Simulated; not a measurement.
Valence configurations of the bohrium ion Bh3+ (all share [Rn]). All-electron calculation, scalar-relativistic Kohn-Sham, PBE, spin-polarised, spherical densities, finite nucleus; open shells are filled with parallel spins first (spin-orbit coupling, left out, can overturn this in heavy ions); Fermi nuclear charge, rms radius 5.97 fm (estimated from 0.836 A^(1/3) + 0.57 fm). Program: a radial shooting solver on a logarithmic mesh with Libxc functionals. Energies are relative to 5f14 6d4; eigenvalues in eV for spin up.

valence,E (eV),moment (Bohr magnetons),e(5f),e(6d),e(7p),e(7s)
5f14 6d3.5 7s0.5,-0.006,4,-66.218,-32.710,-,-32.647
5f14 6d4,0.000,4,-65.095,-32.001,-,-
5f14 6d3.5 7p0.5,5.490,4,-67.169,-33.428,-22.154,-
5f14 6d2 7p2,23.614,4,-73.394,-37.536,-24.683,-
5f14 6d1.5 7p2.5,30.166,4,-75.455,-38.829,-25.473,-
5f13 6d5,34.556,6,-71.565,-33.814,-,-
5f13 6d4 7p1,47.186,6,-75.803,-36.748,-23.497,-
5f13 6d3 7s1 7p1,48.877,6,-78.185,-38.202,-24.235,-36.335
5f12 6d6,76.613,6,-78.176,-35.182,-,-
5f12 6d4 7p2,102.18,8,-86.701,-41.509,-25.589,-

NIST lists [Rn] 5f14 6d4 as the ground configuration; this level of theory puts 5f14 6d3.5 7s0.5 lower, by 0.006 eV. The energies are those of spherical high-spin densities, not of single terms.

Run times: 10 timed runs behind this needed 0.57 to 0.69 s of wall time each (median 0.59 s), on one thread (processor not recorded).
